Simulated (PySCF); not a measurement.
# Pa⁷²⁺: fine-structure interval

Pa⁷²⁺ [Ar] 3d1 [3d3/2^1, M_J = 3/2] → Pa⁷²⁺ [Ar] 3d1 [3d5/2^1, M_J = 5/2], as a difference of total energies. All numbers are calculated (PySCF 2.14, the two-component X2C-1e Hamiltonian, in an uncontracted even-tempered set (15 s from 27 bohr⁻², ratio 2.8; 13 p from 35 bohr⁻², ratio 2.8; 8 d from 35 bohr⁻², ratio 2.8; 3 f from 110 bohr⁻², ratio 3)). Correlated levels: [Ne] frozen; the 72 highest virtual spinors dropped. "Screened" scales the spin-orbit matrix elements by Boettger's factors to mimic the two-electron term; Breit and QED terms are absent.

```tsv
method	fine-structure interval (cm⁻¹)
GHF (screened spin-orbit)	1643600
GMP2 (screened spin-orbit)	1644800
GHF (bare spin-orbit)	1849800
```
